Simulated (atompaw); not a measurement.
u(r) = r·R(r): atom against pseudo-atom (Pa (Z = 91))

Columns: radius, all-electron u(r) and pseudo u(r) of the 6s shell (level -46.26 eV) of protactinium in the configuration [Xe] 4f14 5d10 5f2 6s2 6p6 6d1 7s1.75 7p0.25; LDA (PW92), scalar-relativistic, PAW (atompaw) scheme, atompaw 4.2.0.5.

```
r (bohr)  all-electron  pseudo
   0.115       -0.2675  0.1786
   0.231        0.3497  0.3535
   0.346        0.0948  0.5163
   0.462       -0.4162  0.6654
   0.577       -0.5439  0.7941
   0.692       -0.3275  0.9006
   0.808        0.0385  0.9835
   0.923        0.3973  1.0401
   1.038        0.6792  1.0711
   1.154        0.8662  1.0774
   1.269        0.9628  1.0608
   1.385        0.9894  1.0235
   1.500        0.9654  0.9696
   1.615        0.9087  0.9026
   1.731        0.8322  0.8254
   1.846        0.7475  0.7435
   1.962        0.6602  0.6592
   2.077        0.5765  0.5772
   2.192        0.4984  0.4996
   2.308        0.4268  0.4276
   2.423        0.3635  0.3637
   2.538        0.3078  0.3078
   2.654        0.2590  0.2590
   2.769        0.2174  0.2174
   2.885        0.1816  0.1816
   3.000        0.1514  0.1514
```

Problem. How many radial nodes do the two functions have?

Solution. The all-electron 6s function has n − l − 1 = 5 (the table is too coarse to show those close to the nucleus); the pseudo-wave has 0, since the states of the same l below it are removed with the core.

Problem. At about which radius was the pseudo-wave matched?

Solution. 2.60 bohr. The columns agree to 0.0005 from 2.42 bohr on; several derivatives are matched, so the curves merge somewhat inside the radius.

Problem. Where does each function peak?

Solution. Outermost all-electron maximum near 1.39 bohr, pseudo maximum near 1.15 bohr (to the table’s step).

Problem. Is the pseudo-wave norm-conserving?

Solution. No, it belongs to a PAW set: the norm inside the radius is not constrained, and the difference is carried by the augmentation charge.

Timing: the atompaw run behind this took 9.9 s of wall time on one thread (processor not recorded).
